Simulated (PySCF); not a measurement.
Simulated C 1s region for `CCC[SiH2][SiH3]`, binding energy against the vacuum level.

Every computed line was given a Gaussian of 0.5 eV full width at half maximum and an area set by the number of equivalent atoms; the highest printed point is 100. Theory: PySCF 2.14.0, delta-SCF UKS SCAN, pcX-2 on the ionised atom, pcseg-1 elsewhere, spin-free X2C.

| binding energy (eV) | intensity |
| --- | --- |
| 289.4 | 0 |
| 289.5 | 1 |
| 289.6 | 4 |
| 289.7 | 9 |
| 289.8 | 20 |
| 289.9 | 34 |
| 290.0 | 48 |
| 290.1 | 57 |
| 290.2 | 61 |
| 290.3 | 67 |
| 290.4 | 79 |
| 290.5 | 94 |
| 290.6 | 100 |
| 290.7 | 90 |
| 290.8 | 66 |
| 290.9 | 40 |
| 291.0 | 19 |
| 291.1 | 8 |
| 291.2 | 2 |
| 291.3 | 1 |
| 291.4 | 0 |

Q: Count the maxima, the lines and the sites behind this envelope.

A: The curve has 1 maximum (at 290.6 eV). Under it lie 3 lines from 3 inequivalent carbon sites. At this width some lines have no maximum of their own.

Q: Decompose the envelope and assign each component. Numbering: `[CH3:1][CH2:2][CH2:3][SiH2:4][SiH3:5]`.

A: 
| position (eV) | relative area | line | atoms | environment |
| --- | --- | --- | --- | --- |
| 290.09 | 1 | C 1s | C3 | sp3 carbon bound to silicon |
| 290.56 | 1 | C 1s | C1 | methyl carbon |
| 290.66 | 1 | C 1s | C2 | chain CH2 carbon |

Q: What are the centre and the root-mean-square width of the whole band?

A: The area-weighted mean of the lines is 290.43 eV. Their own spread about it is 0.25 eV (rms) and each Gaussian has σ = 0.5/2.355 = 0.21 eV; the variances add, which gives 0.33 eV.

The listed C 1s values span 0.57 eV, from C3 (bonded to C, 2 H and Si) to C2 (bonded to 2 C and 2 H). The widest gap between neighbouring values is 0.47 eV, between 290.09 and 290.56 eV. Summing the Pauling electronegativity differences to the bonded atoms, each weighted by its formal bond order, gives -1.35 for the lowest site and -0.70 for the highest; no listed site has a larger sum than the highest.

No satellites, vibrations or lifetime broadening are included. One conformer (not necessarily the lowest) at the PBE0-D3(BJ)/def2-SVP geometry, without solvent, vibrations or thermal averaging.

Time: 53 s wall. Hardware: an Arm Neoverse V1 with one thread (shared host).

Shape of the structure used: `[CH3:1][CH2:2][CH2:3][SiH2:4][SiH3:5]`: C1–C2–C3–Si4 180°, C2–C3–Si4–Si5 62°.
